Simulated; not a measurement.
Series: mixed sandwiches, spin qubits among them. Isolated molecules, 0 K electronic values unless said otherwise. Each species was relaxed from one start; no search for lower structures was made at this level. Multiplicities of some members were assumed. In the def2 sets, heavy atoms carry core potentials.

The HOMO from two functionals at the same geometries (r2SCAN-D4/def2-SVP), both: PBE-D3(BJ)/def2-TZVP and PBE0-D3(BJ)/def2-TZVP.

```json
[
 {"species": "CpTi(C7H7) (troticene)", "PBE0-D3(BJ)/def2-TZVP (eV)": "-5.29"},
 {"species": "CpCo(C4H4)", "PBE0-D3(BJ)/def2-TZVP (eV)": "-6.24"},
 {"species": "CpSc(cot)", "PBE0-D3(BJ)/def2-TZVP (eV)": "-5.80"},
 {"species": "CpY(cot)", "PBE0-D3(BJ)/def2-TZVP (eV)": "-5.72"}
]
```

Q: What does PBE-D3(BJ)/def2-TZVP give for each?

A: 
- CpTi(C7H7) (troticene): -4.43
- CpCo(C4H4): -4.59
- CpSc(cot): -4.99
- CpY(cot): -4.93
Over these rows, drawn at random from the members with no instability flagged (it was tested for open shells, ions and some series alone), PBE minus PBE0-D3(BJ): mean +1.03 eV, from +0.79 eV to +1.65 eV.
